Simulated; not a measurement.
Starting geometry of a relaxation: CdCl2 (intended: SMILES [Cl][Cd][Cl]), a strongly bent force-field geometry with bond Cd1-Cl2 stretched by 0.5 A.

```xyz
3

Cd     0.5008    -0.5090     0.6569
Cl     1.1945     0.6488    -1.7661
Cl    -1.6953    -0.1397     1.1093
```
Charge 0, spin multiplicity 1.

**Question.** What does the optimisation end at, by PBE-D3(BJ)/def2-TZVP with def2 ECPs, restricted?

**Answer.** After 7 energy evaluations the energy has fallen by 35.6 kcal/mol, from both the straightening of the molecule and the shortening of the stretched bond, and the intended bonds are there. The end point (D∞h): minimum.

Final geometry:
Bond lengths (Å): Cd1–Cl2 2.277, Cd1–Cl3 2.277; angles (°): Cl2–Cd1–Cl3 180.0.

Bonds are judged by distance (1.2 times the sum of covalent radii, 1.32 for bridging hydrogen, 1.5 where pieces are held stiffly; atoms across a flat four-ring of two O, N, S or halogen bridges, and doubly bridged s-block atoms, are not joined).

The first relaxation and Hessian took very roughly 50 core-seconds.
